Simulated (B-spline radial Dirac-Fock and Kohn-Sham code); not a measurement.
Energy-loss ionisation edge O2 (5p1/2) of Cf

System: neutral californium, [Rn] 5f10 7s2. Level of theory: the first Born approximation with generalised oscillator strengths from a Dirac-Hartree-Slater potential (longitudinal and transverse terms; continuum final states only, so no white lines or fine structure); a radial B-spline solver. The edge is taken at 341.0 eV (tabulated value).

Input file task.json (cfg lists n, l and occupation; rrms is the nuclear radius in fm):

```json
{"items": [{
  "Z": 98,
  "q": 0,
  "cfg": [[1, 0, 2], [2, 0, 2], [2, 1, 6], [3, 0, 2], [3, 1, 6], [3, 2, 10], [4, 0, 2], [4, 1, 6], [4, 2, 10], [4, 3, 14], [5, 0, 2], [5, 1, 6], [5, 2, 10], [5, 3, 10], [6, 0, 2], [6, 1, 6], [7, 0, 2]],
  "A": 251,
  "rrms": 5.8435,
  "do": "eels",
  "beams": [[60, 20], [60, 50], [80, 20], [80, 50], [100, 100], [120, 20], [120, 50], [200, 5], [200, 10], [200, 20], [200, 100], [300, 10], [300, 50], [300, 100]],
  "edges": {"O2": 341.0}
}]}
```

Command: `python xray2_run.py task.json out`

Partial cross sections σ(β, Δ) in barn, integrated over a window Δ above the edge and up to the collection semi-angle β, for parallel illumination:

```csv
E₀ (kV),β (mrad),Δ = 25 eV,Δ = 50 eV,Δ = 100 eV,Δ = 200 eV,Δ = 300 eV
60,20,475,822,1260,1660,1830
60,50,970,1780,2940,4170,4650
80,20,444,774,1190,1580,1750
80,50,852,1580,2650,3870,4360
100,100,844,1600,2830,4560,5450
120,20,408,718,1120,1500,1660
120,50,698,1310,2250,3410,3910
200,5,147,249,376,496,550
200,10,232,401,615,817,907
200,20,?,?,?,?,?
200,100,550,1040,1830,2940,3530
300,10,232,404,626,836,928
300,50,452,851,1490,2380,2830
300,100,453,854,1500,2410,2880
```

Problem. Give the row for 200 kV and 20 mrad.

Solution. 378 b for 25 eV, 676 b for 50 eV, 1080 b for 100 eV, 1480 b for 200 eV, 1640 b for 300 eV.

Values without a named source are computed, but for edge energies of neutral atoms, which are taken from tables.
